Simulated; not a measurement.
Input (HF/def2-TZVP):

Input:
```yaml
crystal:
  periodic: [false, false, false]
  atoms:
    - {symbol: W, position_ang: [0.02181433, 0.00429698, 0.00691849]}
    - {symbol: H, position_ang: [-0.55713025, -1.59540083, -0.15211076]}
    - {symbol: H, position_ang: [-1.05713034, 1.27742461, -0.35985745]}
basis:
  gaussian:
    orbitals: def2-TZVP
hamiltonian:
  xc: {name: HF}
magnetization: {spin_polarized: true, initial_magnetization: 2}
relax: {f_tol: 0.003, max_steps: 100}
```

Output:

```
Functional definition: HF
integrals: 0.01 GiB planned
520 factors; integrals over basis functions are off by at most 1.1e-4 eV
mean field: 0.09 GiB planned
mean field evaluation 1: about -1833.2140 eV, gradient 1.2e1 eV
mean field evaluation 2: about -1833.2153 eV, gradient 1.2e1 eV
mean field evaluation 4: about -1834.2929 eV, gradient 1.8e0 eV
mean field evaluation 8: about -1834.4174 eV, gradient 4.0e-1 eV
mean field evaluation 16: about -1834.4926 eV, gradient 2.6e-1 eV
mean field evaluation 32: about -1835.0547 eV, gradient 1.5e0 eV
mean field evaluation 64: about -1835.1316 eV, gradient 9.5e-2 eV
mean field evaluation 96: about -1834.8412 eV, gradient 1.2e0 eV
mean field evaluation 128: about -1834.4010 eV, gradient 3.9e0 eV
mean field evaluation 160: about -1834.6323 eV, gradient 6.4e-1 eV
mean field evaluation 192: about -1835.1566 eV, gradient 2.5e-2 eV
mean field evaluation 224: about -1834.5361 eV, gradient 8.0e-1 eV
mean field evaluation 256: about -1833.9370 eV, gradient 4.7e-1 eV
mean field evaluation 288: about -1833.9308 eV, gradient 8.8e-2 eV
mean field evaluation 320: about -1834.8952 eV, gradient 1.7e-5 eV
mean field evaluation 352: about -1834.5055 eV, gradient 1.2e-3 eV
mean field evaluation 384: about -1831.1009 eV, gradient 7.5e0 eV
mean field -1835.15924309 eV, -67.4408582680 hartree, gradient 5.8e-6 eV, S^2 2.966636; 10 other end points of the search recorded, 0 dependent functions left out
the calculation of the forces begins
reference -1835.15924309 eV, -67.4408582680 hartree; 9, 7 occupied and 43, 45 virtual orbitals, 520 factors
relax step   1: F+E_penalty+E_count = -1835.15924309 eV  Δ(F+E_penalty+E_count) = +0.000e0 eV  max|allowed force component| = 4.853e-1 eV/Å  Δτ_max = 0.0000 Å  (862 SCF iters, accepted)
these checks for a lower state are left out or cut short: starts, cluster_reference, orbital_swaps, neighbouring_geometries, increment
integrals: 0.01 GiB planned
520 factors; integrals over basis functions are off by at most 1.1e-4 eV
mean field: 0.09 GiB planned
mean field evaluation 416: about -1835.1782 eV, gradient 4.1e-8 eV
mean field -1835.17819113 eV, -67.4415545954 hartree, gradient 4.1e-8 eV, S^2 2.967494; 1 other end points of the search recorded, 0 dependent functions left out
the calculation of the forces begins
reference -1835.17819113 eV, -67.4415545954 hartree; 9, 7 occupied and 43, 45 virtual orbitals, 520 factors
relax step   2: F+E_penalty+E_count = -1835.17819113 eV  Δ(F+E_penalty+E_count) = -1.895e-2 eV  max|allowed force component| = 2.249e-1 eV/Å  Δτ_max = 0.1093 Å  (202 SCF iters, accepted)
these checks for a lower state are left out or cut short: starts, cluster_reference, orbital_swaps, neighbouring_geometries, increment
integrals: 0.01 GiB planned
520 factors; integrals over basis functions are off by at most 1.1e-4 eV
mean field: 0.09 GiB planned
mean field -1835.18452608 eV, -67.4417874006 hartree, gradient 1.3e-7 eV, S^2 2.967126; 1 other end points of the search recorded, 0 dependent functions left out
the calculation of the forces begins
reference -1835.18452608 eV, -67.4417874006 hartree; 9, 7 occupied and 43, 45 virtual orbitals, 520 factors
relax step   3: F+E_penalty+E_count = -1835.18452608 eV  Δ(F+E_penalty+E_count) = -6.335e-3 eV  max|allowed force component| = 1.283e-2 eV/Å  Δτ_max = 0.0399 Å  (185 SCF iters, accepted)
these checks for a lower state are left out or cut short: starts, cluster_reference, orbital_swaps, neighbouring_geometries, increment
integrals: 0.01 GiB planned
520 factors; integrals over basis functions are off by at most 1.1e-4 eV
mean field: 0.09 GiB planned
mean field evaluation 448: about -1835.1838 eV, gradient 7.9e-2 eV
mean field -1835.18456206 eV, -67.4417887228 hartree, gradient 7.6e-6 eV, S^2 2.966685; 1 other end points of the search recorded, 0 dependent functions left out
the calculation of the forces begins
reference -1835.18456206 eV, -67.4417887228 hartree; 9, 7 occupied and 43, 45 virtual orbitals, 520 factors
relax step   4: F+E_penalty+E_count = -1835.18456206 eV  Δ(F+E_penalty+E_count) = -3.598e-5 eV  max|allowed force component| = 7.572e-3 eV/Å  Δτ_max = 0.0034 Å  (117 SCF iters, accepted)
these checks for a lower state are left out or cut short: starts, cluster_reference, orbital_swaps, neighbouring_geometries, increment
integrals: 0.01 GiB planned
520 factors; integrals over basis functions are off by at most 1.1e-4 eV
mean field: 0.09 GiB planned
mean field evaluation 480: about -1835.0923 eV, gradient 5.1e-5 eV
mean field -1835.18456545 eV, -67.4417888477 hartree, gradient 3.9e-8 eV, S^2 2.966818; 1 other end points of the search recorded, 0 dependent functions left out
the calculation of the forces begins
reference -1835.18456545 eV, -67.4417888477 hartree; 9, 7 occupied and 43, 45 virtual orbitals, 520 factors
relax step   5: F+E_penalty+E_count = -1835.18456545 eV  Δ(F+E_penalty+E_count) = -3.397e-6 eV  max|allowed force component| = 3.596e-4 eV/Å  Δτ_max = 0.0007 Å  (182 SCF iters, accepted)
integrals: 0.01 GiB planned
520 factors; integrals over basis functions are off by at most 1.1e-4 eV
mean field: 0.09 GiB planned
mean field evaluation 512: about -1834.5077 eV, gradient 1.6e-3 eV
mean field evaluation 544: about -1834.4851 eV, gradient 1.1e0 eV
mean field evaluation 576: about -1835.1153 eV, gradient 1.3e-1 eV
mean field evaluation 608: about -1835.1664 eV, gradient 1.1e-2 eV
mean field evaluation 640: about -1834.8328 eV, gradient 3.4e-1 eV
mean field evaluation 672: about -1833.7493 eV, gradient 2.4e0 eV
mean field evaluation 704: about -1833.5433 eV, gradient 3.9e0 eV
mean field evaluation 736: about -1833.8751 eV, gradient 1.2e-1 eV
mean field evaluation 768: about -1834.2678 eV, gradient 1.9e0 eV
mean field evaluation 800: about -1833.7206 eV, gradient 2.1e-1 eV
mean field evaluation 832: about -1833.4883 eV, gradient 1.9e0 eV
mean field evaluation 864: about -1834.5077 eV, gradient 3.8e-2 eV
mean field evaluation 896: about -1834.4552 eV, gradient 7.3e-1 eV
mean field evaluation 928: about -1833.7678 eV, gradient 4.8e0 eV
mean field -1835.18456545 eV, -67.4417888477 hartree, gradient 3.9e-8 eV, S^2 2.966818; 15 other end points of the search recorded, 0 dependent functions left out
the calculation of the forces begins
reference -1835.18456545 eV, -67.4417888477 hartree; 9, 7 occupied and 43, 45 virtual orbitals, 520 factors
Total energy: -1835.18456545 eV, -67.4417888477 hartree
Atom 0 at    -0.008056    -0.001587    -0.002555 Å, force    -0.000344    -0.000068    -0.000109 eV/Å
Atom 1 at    -0.530120    -1.661838    -0.142357 Å, force     0.000115     0.000360     0.000031 eV/Å
Atom 2 at    -1.054270     1.349745    -0.360138 Å, force     0.000229    -0.000292     0.000078 eV/Å
Dipole moment:     0.436241     0.085245     0.128877 e Å
```

The spin state was set by rule; other spins were not relaxed.

The determinant is spin-contaminated: <S^2> is 2.97 against 2.00 for a pure state.
